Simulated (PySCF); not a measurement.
# Where the electron goes

Compound: Cu(acnac)(CNtBu), C10H17CuN2O (singlet state).
Structure used (PBE0-D3(BJ)/def2-SVP), in Å, numbered top down from 1:
```xyz
31
C10H17CuN2O angstrom
Cu     0.1531    0.7751    0.0138
O      2.1224    1.0713    0.0338
C      2.6585    2.2139    0.0494
C      4.1694    2.2215    0.0574
C      1.9861    3.4492    0.0603
C      0.5863    3.6355    0.0541
C      0.0734    5.0558    0.0664
N     -0.2963    2.6589    0.0348
H      4.5996    3.2316    0.0683
H      4.5270    1.6645    0.9373
H      4.5354    1.6810   -0.8294
H      2.6013    4.3492    0.0752
H      0.8850    5.7930    0.1098
H     -0.5860    5.2143    0.9349
H     -0.5233    5.2511   -0.8392
H     -1.2490    3.0133    0.0342
C     -0.6216   -0.8749   -0.0166
N     -1.1064   -1.9415   -0.0371
C     -1.6845   -3.2486   -0.0560
C     -2.6005   -3.3474   -1.2783
C     -0.5507   -4.2731   -0.1433
C     -2.4841   -3.4325    1.2358
H     -2.0318   -3.1848   -2.2051
H     -3.0579   -4.3466   -1.3185
H     -3.4025   -2.5974   -1.2253
H     -0.9691   -5.2901   -0.1558
H      0.1237   -4.1810    0.7200
H      0.0369   -4.1242   -1.0605
H     -3.2810   -2.6788    1.3107
H     -1.8306   -3.3377    2.1148
H     -2.9441   -4.4313    1.2475
```

Level of theory: PySCF, TDDFT CAM-B3LYP/def2-SVPD, vertical, gas phase, core orbitals frozen in the response.

Kohn–Sham orbitals with the atoms that hold most of them (Löwdin shares over 4%, at most four atoms; ? is withheld):

```csv
orbital,ε (eV),atoms
LUMO+2,1.00,"C3 18%, C6 16%, N8 13%, O2 11%"
LUMO+1,0.78,"Cu1 21%, C20 12%, C22 11%, C21 10%"
LUMO,0.67,"Cu1 30%, C17 24%, N18 17%, C6 7%"
HOMO,-6.58,?
HOMO-1,-6.96,?
HOMO-2,-8.11,"Cu1 81%, C17 8%, O2 5%"
HOMO-3,-8.54,"Cu1 79%, O2 5%, N8 5%, C6 4%"
```

(1) Give the leading atoms of the HOMO-1.

(2) Which atoms hold the HOMO, and with what shares?

(3) How does S1 compare with the orbital gap of 7.25 eV?

(4) Give energy, strength and leading configuration of S1 and S5, and follow the Löwdin shares of the leading atoms from the occupied to the empty orbital.

Answers

(1) Cu1 (bonded to C, N and O) 43%; O2 (bonded to C and Cu) 24%; N8 (bonded to C, Cu and H) 10%; C17 (bonded to Cu and N) 4%.

(2) C5 (bonded to 2 C and H) 32%; N8 (bonded to C, Cu and H) 20%; O2 (bonded to C and Cu) 14%; C3 (bonded to 2 C and O) 12%. By element: carbon 44% or more, nitrogen 20% or more, oxygen 14%.

(3) S1 is at 4.00 eV (f = 0.0013), 3.24 eV below the gap, made of HOMO-1→LUMO (89%). Its leading pair isn't HOMO and LUMO; the energies of that pair differ by 7.63 eV. Without the coupling terms of the response equations the lowest excitation would equal the gap.

(4) 
- S1 (4.00 eV, f 0.0013), HOMO-1→LUMO (89%): Cu1 43% → 30%, O2 24% → at most 7%, C17 4% → 24%; the Löwdin share of copper is 43% in HOMO-1 and 30% in LUMO
- S5 (4.88 eV, f 0.0097), HOMO-2→LUMO (81%): Cu1 81% → 30%, C17 8% → 24%; the Löwdin share of copper is 81% in HOMO-2 and 30% in LUMO

Löwdin shares depend on the basis, the more so with diffuse functions.

Cost: the TDDFT CAM-B3LYP/def2-SVPD run behind this (31 atoms in its input) needed 13 min of wall time on 2 threads of Intel Xeon Platinum 8259CL, with a peak memory of 4.3 GiB. The host was shared with other jobs.
